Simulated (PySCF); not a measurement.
A side-by-side comparison of computed properties.

First species: C5H13PSe.
InChI=1S/C5H13PSe/c1-4-5(2)6(3)7/h5-6H,4H2,1-3H3/t5-/m1/s1

Second species: C3H8OSi.
Geometry (PBE0-D3(BJ)/def2-SVP, Å), atoms numbered from 1 in this order:
```
atom  x, y, z in Å
C1    -2.242    0.113    0.345
C2    -0.759    0.116    0.175
C3    -0.079   -0.860   -0.436
O4     1.258   -0.918   -0.625
Si5    2.387    0.244   -0.185
H6    -2.707    0.993   -0.130
H7    -2.528    0.141    1.410
H8    -2.695   -0.786   -0.099
H9    -0.210    0.976    0.582
H10   -0.588   -1.736   -0.854
H11    3.694   -0.285   -0.655
H12    2.078    1.548   -0.843
H13    2.400    0.432    1.297
```

Levels: B3LYP/def2-SVPD for dipole moment, HOMO energy, LUMO energy, HOMO–LUMO gap, static isotropic polarisability and electronic spatial extent ⟨r²⟩ about the centre of nuclear charge; TDDFT B3LYP/def2-SVPD for lowest singlet excitation; TDA B3LYP/def2-SVPD for lowest triplet excitation (Tamm–Dancoff); ΔSCF B3LYP/def2-SVPD for vertical ionisation energy; PBE0-D3(BJ)/def2-SVP for rotational constant A and rotational constant C. Geometries: PBE0-D3(BJ)/def2-SVP. All species are isolated and taken at one optimised geometry, non-relativistic unless stated. Electronic properties by PySCF.

The conformers computed, where there is a choice (atom-mapped SMILES and torsion angles):
- `[CH3:1][CH2:2][C@@H:3]([CH3:4])[P@@H:5]([CH3:6])=[Se:7]`: C1–C2–C3–C4 178°, C2–C3–P5–C6 179°
- `[CH3:1]/[CH:2]=[CH:3]/[O:4][SiH3:5]`: C2–C3–O4–Si5 -2°

| property | column X | column Y |
| --- | --- | --- |
| dipole moment | 4.71 D | 0.76 D |
| HOMO energy | -5.80 eV | -6.40 eV |
| LUMO energy | -0.12 eV | 0.02 eV |
| HOMO–LUMO gap | 5.68 eV | 6.42 eV |
| lowest singlet excitation | 4.73 eV | 5.50 eV |
| lowest triplet excitation (Tamm–Dancoff) | 4.32 eV | 4.25 eV |
| static isotropic polarisability | 119.2 au | 70.2 au |
| vertical ionisation energy | 7.98 eV | 8.69 eV |
| electronic spatial extent ⟨r²⟩ about the centre of nuclear charge | 1575 bohr² | 764 bohr² |
| rotational constant A | 1.633 GHz | 12.134 GHz |
| rotational constant C | 0.810 GHz | 1.626 GHz |

(1) Which column belongs to which species?

(2) How does each property change from the first species to the second?

## Answers

(1) Column X is the first species and column Y the second. The first has 20 atoms and 92 electrons, the second 13 and 48.

(2) dipole moment -3.95 D; HOMO energy -0.60 eV; LUMO energy +0.14 eV; HOMO–LUMO gap +0.74 eV; lowest singlet excitation +0.77 eV; lowest triplet excitation (Tamm–Dancoff) -0.07 eV; static isotropic polarisability -49.0 au; vertical ionisation energy +0.71 eV; electronic spatial extent ⟨r²⟩ about the centre of nuclear charge -811 bohr²; rotational constant A +10.501 GHz; rotational constant C +0.816 GHz.

On the first: S1 lies 0.95 eV below the HOMO–LUMO gap. The polarisability is 17.66 Å³ as a volume (1 au = 0.148185 Å³), or 1.30 au for each of the 92 electrons. Relativistic effects, spin–orbit coupling among them, are left out although an element past zinc is present.

On the second: The polarisability is 10.40 Å³ as a volume (1 au = 0.148185 Å³), or 1.46 au for each of the 48 electrons. The vertical singlet–triplet gap S1 − T1 is 1.25 eV (TDDFT singlet less Tamm–Dancoff triplet).

Wall time of the runs with 13 to 20 atoms in the input: PBE0-D3(BJ)/def2-SVP geometry optimisation (2 runs), 48 s to 1.9 min each; TDDFT B3LYP/def2-SVPD (2 runs), 42 s to 7.4 min each. They ran on one thread of Arm Neoverse V1 or Arm Neoverse V2. The times give a sense of scale, and aren't a controlled comparison. The hosts were shared with other jobs, which can slow a run.
